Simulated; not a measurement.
A nudged elastic band was laid between two geometries of ClFH2Si + FH (7 atoms, charge 0, multiplicity 1).

Method: RKS PBE-D4/def2-SVP.

```
movable images  : 5
climbing image  : yes
spring          : 5.0 eV/Å²
optimiser       : quadratic models (default)
start path      : through a guess of the saddle point
force threshold : 0.03 eV/Å
iteration limit : 60
end points      : relaxed
```

Image 0:

```xyz
7
Properties=species:S:1:pos:R:3
Si -0.074 -0.274 0.014
H -0.199 -0.652 1.448
H 1.300 -0.130 -0.541
Cl -1.128 1.517 -0.310
F -0.851 -1.406 -0.869
F 1.194 1.741 1.528
H 0.476 2.187 1.105
```

Image 6:

```xyz
7
Properties=species:S:1:pos:R:3
Si 0.294 0.472 -0.733
H -0.228 0.068 2.683
H 1.276 -0.302 -1.531
Cl -1.106 1.386 -1.911
F -0.464 -0.517 0.307
F 1.059 1.596 0.146
H -0.113 0.279 3.413
```

(1) What changes between the two ends?

(2) Give the energies along the band, and the barrier.

(3) What is the geometry of the highest image?

The band took 16 iterations and about 3 core-minutes.

Answers

(1) Bonds broken: Si1–H2, F6–H7. Bonds formed: Si1–F6, H2–H7. ClFH2Si + FH becomes ClF2HSi + H2.

(2) The run converged. The highest image is number 3 of 0 to 6, 23.8 kcal/mol above the first end and 48.4 kcal/mol above the last; the last end lies 24.6 kcal/mol below the first. Neighbouring images differ by up to 1.6 eV, so the band resolves the path poorly. A vibrational analysis at the climbing image gives one clearly imaginary mode, 868i cm⁻¹: a first-order saddle point. The orbitals stay closed-shell, which can raise the energy where a bond breaks towards radicals; this wasn't checked here.

```tsv
image	path coordinate (Å)	energy (kcal/mol)	Si1–H2 (Å)	F6–H7 (Å)	Si1–F6 (Å)
0	0.00	0.0	1.49	0.94	2.82
1	0.87	2.7	1.49	0.94	2.80
2	1.73	5.5	1.52	0.95	2.61
3	2.60	23.8	1.70	1.21	1.92
4	3.76	-13.2	2.57	1.92	1.64
5	4.93	-24.3	3.57	2.58	1.62
6	6.09	-24.6	3.48	3.71	1.62
```

(3) 
```xyz
7
Properties=species:S:1:pos:R:3
Si 0.094 0.262 -0.048
H -0.184 -0.081 1.596
H 1.370 0.010 -0.764
Cl -1.232 1.635 -0.819
F -0.692 -1.164 -0.290
F 0.986 1.577 1.038
H 0.375 0.743 1.661
```

Run time: 3.1 min on 1 thread of Arm Neoverse V1, with other jobs on the host, peak memory 0.14 GiB.
